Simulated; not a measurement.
Results of a calculation; reference values are marked as such.
Exchange energies: the exact (Fock) value of the Kohn-Sham orbitals and density-functional approximations, in hartree. Species: Rf3+ [Rn] 5f14 7s1; Lr+ [Rn] 5f14 7s2; No2+ [Rn] 5f14. Level of theory: non-relativistic Kohn-Sham, exchange-only B88, spin-polarised, spherical densities, point nucleus (a radial shooting solver on a logarithmic mesh with Libxc functionals). Every spin shell is full or empty, so the densities are truly spherical. Functionals are evaluated on that one density, not self-consistently.

exact: Rf3+ -527.256; Lr+ -519.565; No2+ -511.455
LDA: Rf3+ -509.59; Lr+ -502.15; No2+ -494.26
PBEsol: Rf3+ -518.86; Lr+ -511.33; No2+ -503.34
revPBE: Rf3+ -525.99; Lr+ -518.38; No2+ -510.31
OPTX: Rf3+ -538.98; Lr+ -531.11; No2+ -522.81
AM05: Rf3+ -510.40; Lr+ -502.95; No2+ -495.07
EV93: Rf3+ -524.37; Lr+ -516.78; No2+ -508.73
TPSS: Rf3+ -524.79; Lr+ -517.20; No2+ -509.16
SCAN: Rf3+ -527.25; Lr+ -519.63; No2+ -511.56

Time and hardware: 3 timed runs behind this took 0.52 to 0.53 s of wall time each, on one thread (processor not recorded).
